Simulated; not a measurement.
Input file:

```yaml
crystal:
  periodic: [false, false, false]
  atoms:
    - { symbol: Ge, position_ang: [0.0, 0.0, 0.0] }
    - { symbol: O, position_ang: [1.1168, 0.0, 1.6228] }
    - { symbol: H, position_ang: [0.2072, -0.2814, 1.96] }
    - { symbol: H, position_ang: [1.7092, 0.0, 0.376] }
    - { symbol: H, position_ang: [-0.73, 1.2648, -0.5162] }
    - { symbol: H, position_ang: [-0.73, -1.2648, -0.5162] }
basis:
  gaussian: { orbitals: def2-mTZVP }
hamiltonian:
  xc: pbe0
  dispersion: d4
relax:
  f_tol: 0.15
  max_steps: 25
  restrain:
    - { distance: [1, 3], at: 1.01, k: 30.0 }
    - { distance: [0, 1], at: 2.97, k: 30.0 }
    - { distance: [0, 3], at: 2.75, k: 30.0 }
output:
  orbitals: {}
```

Run as:

```bash
$ dft run input.yaml --threads 1 --pin off --max-ram 2048MiB --backend cpu --events-out ev --progress --plain --runs-dir out
```

Hardware: 1 thread of Intel(R) Xeon(R) CPU @ 2.60GHz (Ice Lake), on a shared host.

Task: Roughly how long does this run take, and how much memory?

Result: 23 s, with a peak of 0.15 GiB, for 12 ionic steps.
